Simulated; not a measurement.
PBE against B3LYP (VWN5) for [TiI3]+, multiplicity 1. Each level is taken at its own relaxed geometries (where no basis is named, def2-TZVP with def2 ECPs; DFT functionals carry a dispersion term only where D3 is named).

The structure compared is the lowest at B3LYP (VWN5) among those that both levels reach and that pass the checks made (modes over 15 cm⁻¹, clear bonding, no singlet with degenerate open orbitals and, where defined, T1 under 0.022 for singlets or 0.03 for open shells and <S²> within 0.1 of the pure value). Its geometry at B3LYP (VWN5):

```xyz
4

Ti    -0.2088     0.1871     0.3948
I     -1.8269    -1.5044    -0.4515
I      0.1066     2.1172    -1.1448
I      1.9292    -0.7999     1.2013
```
Charge +1, spin multiplicity 1.

```json
[
 {"quantity": "mean I–Ti bond (Å)", "PBE": "2.493", "B3LYP (VWN5)": "2.489", "PBE − B3LYP (VWN5)": "+0.004"},
 {"quantity": "highest mode (cm⁻¹)", "PBE": "351", "B3LYP (VWN5)": "365", "PBE − B3LYP (VWN5)": "-14"},
 {"quantity": "harmonic zero-point energy (kcal/mol)", "PBE": "1.60", "B3LYP (VWN5)": "1.62", "PBE − B3LYP (VWN5)": "-0.02"}
]
```

The ab initio and DFT runs are restricted. Only some starts were tried; other isomers or loose complexes may lie lower. Modes are matched by rank, not by symmetry. 

B3LYP (VWN5) is itself an approximate functional, so these are differences between two approximations. Differences are taken before rounding.
Like structures have the same bonds, angles within 12° and torsions within 30°; open shells and d-metal species must also agree within 0.045 Å and 12 % in the top mode, and such a diatomic may not be both longer by over 0.015 Å and stiffer by over 3 % at one level, to screen out the grossest mismatches of electronic state.
Bonds are judged by distance (1.2 times the sum of covalent radii, 1.32 for bridging hydrogen, 1.5 where pieces are held stiffly; atoms across a flat four-ring of two O, N, S or halogen bridges, and doubly bridged s-block atoms, are not joined).
